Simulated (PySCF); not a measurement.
Constitutional and geometric isomers with formula C3H6S. Isolated molecules, 0 K electronic values unless said otherwise. One relaxed conformer stands for each flexible species; it need not be the lowest. Strings in code marks are SMILES.

The vertical ionisation energy (Delta-SCF) from two functionals at the same geometries (PBE0-D3(BJ)/def2-TZVP), both in PySCF: PBE-D3(BJ)/def2-TZVP and PBE0-D3(BJ)/def2-TZVP. Delta-SCF ions had no search for a lower state. 

| species | PBE-D3(BJ)/def2-TZVP (eV) |
|---|---|
| `SC1CC1` (H–S–C–C torsion 37°) | 8.56 |
| `SCC=C` (C–C–C–S torsion -119°, C–C–S–H torsion 57°) | 8.81 |
| `C/C=C\S` (C–C–S–H torsion 0°) | 8.31 |
| `CCC=S` (C–C–C–S torsion 120°) | 8.59 |
| `SC(=C)C` (C–C–S–H torsion 0°) | 8.44 |
| `C1CSC1` | 8.42 |

**Question.** What does PBE0-D3(BJ)/def2-TZVP give for each?

**Answer.** 
- `SC1CC1` (H–S–C–C torsion 37°): 8.71
- `SCC=C` (C–C–C–S torsion -119°, C–C–S–H torsion 57°): 9.02
- `C/C=C\S` (C–C–S–H torsion 0°): 8.40
- `CCC=S` (C–C–C–S torsion 120°): 8.65
- `SC(=C)C` (C–C–S–H torsion 0°): 8.53
- `C1CSC1`: 8.51
Over these rows, drawn at random from the members with no instability flagged (it was tested for open shells, ions and some series alone), PBE minus PBE0-D3(BJ): mean -0.11 eV, from -0.21 eV to -0.06 eV.
